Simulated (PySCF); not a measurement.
Al(Cl)(OH)2(NH3) (AlClH₅NO₂), SMILES N.[OH][Al]([Cl])[OH] (of its parts, which are bonded in the computed structure), neutral, multiplicity 1.

The structure is a stationary point at r2SCAN-D4/def2-SVP. The structure was generated by enumeration; whether it is a known compound was not checked. Other conformers were not sampled.

Method: TDDFT-ωB97X/def2-SVPD (PySCF).

Vertical excitations. Isolated molecule, no solvent. State labels are in the subgroup Cs.

| state | symmetry | energy (eV) | λ (nm) | f | main pairs |
|---|---|---|---|---|---|
| S1 | A" | 7.24 | 171 | 0.001 | HOMO→LUMO 65 %, HOMO→LUMO+1 11 % |
| S2 | A' | 7.76 | 160 | 0.157 | HOMO−3→LUMO 43 %, HOMO−1→LUMO 16 %, HOMO−3→LUMO+1 10 %, HOMO→LUMO+2 9 % |
| S3 | A" | 7.87 | 158 | 0.134 | HOMO−2→LUMO 66 % |
| S4 | A' | 7.94 | 156 | 0.035 | HOMO−1→LUMO 62 %, HOMO−3→LUMO 10 % |
| S5 | A" | 8.36 | 148 | 0.005 | HOMO−4→LUMO 50 %, HOMO−4→LUMO+1 9 %, HOMO→LUMO+3 8 % |
| S6 | A' | 8.48 | 146 | 0.200 | HOMO−5→LUMO 44 %, HOMO−3→LUMO 14 %, HOMO−2→LUMO+2 13 % |
| S7 | A" | 8.58 | 144 | 0.000 | HOMO→LUMO+1 61 % |
| S8 | A' | 9.08 | 137 | 0.002 | HOMO−3→LUMO+1 34 %, HOMO−1→LUMO+1 24 %, HOMO−3→LUMO 11 %, HOMO→LUMO+5 7 % |
| S9 | A" | 9.12 | 136 | 0.001 | HOMO−2→LUMO+1 61 % |
| S10 | A' | 9.22 | 135 | 0.008 | HOMO−1→LUMO+1 37 %, HOMO→LUMO+2 14 %, HOMO−3→LUMO+1 11 %, HOMO−3→LUMO 9 % |
| T1 | A" | 7.05 | 176 | 0 | HOMO→LUMO 56 %, HOMO→LUMO+1 12 % |
| T2 | A' | 7.49 | 166 | 0 | HOMO−3→LUMO 39 %, HOMO−1→LUMO 13 %, HOMO→LUMO+2 12 %, HOMO−3→LUMO+1 10 % |
| T3 | A" | 7.63 | 162 | 0 | HOMO−2→LUMO 54 %, HOMO−2→LUMO+1 11 %, HOMO→LUMO 10 % |
| T4 | A' | 7.81 | 159 | 0 | HOMO−1→LUMO 55 % |
Triplets are in the Tamm–Dancoff approximation, which puts them higher than full response would, so one can lie above its singlet here.
